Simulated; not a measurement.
Reactions of dimethyl carbonate (`COC(=O)OC`).

Calculated with an electronic-structure code (gas phase, PBE0-D4/def2-TZVP geometries, no zero-point term in ΔE). CCSD(T)/CBS is the MP2 limit (def2-TZVPP, def2-QZVPP) plus CCSD(T) − MP2 in def2-TZVPP, frozen cores. This one scheme is used for every species. Functionals use def2-TZVPP. Elements past krypton have def2 core potentials. For In outer-core shells are correlated without core-valence functions, which leaves a few kJ/mol of doubt a bond. Each species was taken in one conformer, which may not be the lowest.

| reaction | r2SCAN-D4 (kJ/mol) | CCSD(T)/CBS(def2) (kJ/mol) |
| --- | --- | --- |
| dimethyl carbonate + `C#CCO` → `C#CCOC(=O)OC` + CH₃OH | 11 | 9 |
| dimethyl carbonate → `COCOC=O` | 66 | 60 |
| dimethyl carbonate + ethanol → `CCOC(=O)OC` + CH₃OH | 0 | -1 |
| dimethyl carbonate + `[SiH3][CH2][InH2]` → `[CH3][InH][CH2][SiH3]` + `COC(=O)O` | -65 | -72 |

Largest T1 diagnostic: 0.014, for `COCOC=O`.

Wall times of runs on species here: PBE0-D4/def2-TZVP vibrational analysis (7 runs), 29 s to 3.3 min each. They ran on 2 to 4 threads of various AMD EPYC and Arm Neoverse processors (where recorded). Some shared hosts; development build.
